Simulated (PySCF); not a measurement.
Intended: ClO, charge +1, triplet, geometry from GFN2-xTB (a state made from the parent by changing its charge; the spin is typed, not shown lowest), SVWN5/aug-cc-pVDZ run with PySCF.

Input for PySCF:
```python
from pyscf import gto, scf, dft

mol = gto.Mole()
mol.atom = '''
Cl   -0.00000000   -0.00000000   -0.87520950
O     0.00000000    0.00000000    1.85982017
'''
mol.basis = 'aug-cc-pvdz'
mol.charge = 1
mol.spin = 2
mol.verbose = 3
mol.build()

mf = dft.UKS(mol)
mf.xc = 'lda,vwn'
mf.kernel()
```

What the program printed (banner, timings and long lists left out):

```
SCF not converged.
SCF energy = -532.730160902972 after 50 cycles  <S^2> = 2.9541942  2S+1 = 3.5800526
```

Q: Find the mistake and give the fix.

A: Coordinates in bohr were typed where the program reads ångström. The run doesn't converge: `SCF not converged.`. Mend: convert the coordinates to ångström or declare the unit.
```diff
 mol.atom = '''
-Cl   -0.00000000   -0.00000000   -0.87520950
-O     0.00000000    0.00000000    1.85982017
+    Cl   -0.00000000   -0.00000000   -0.46314092
+    O     0.00000000    0.00000000    0.98417445
 '''
```
The mended run converges to -532.89864 Eh.
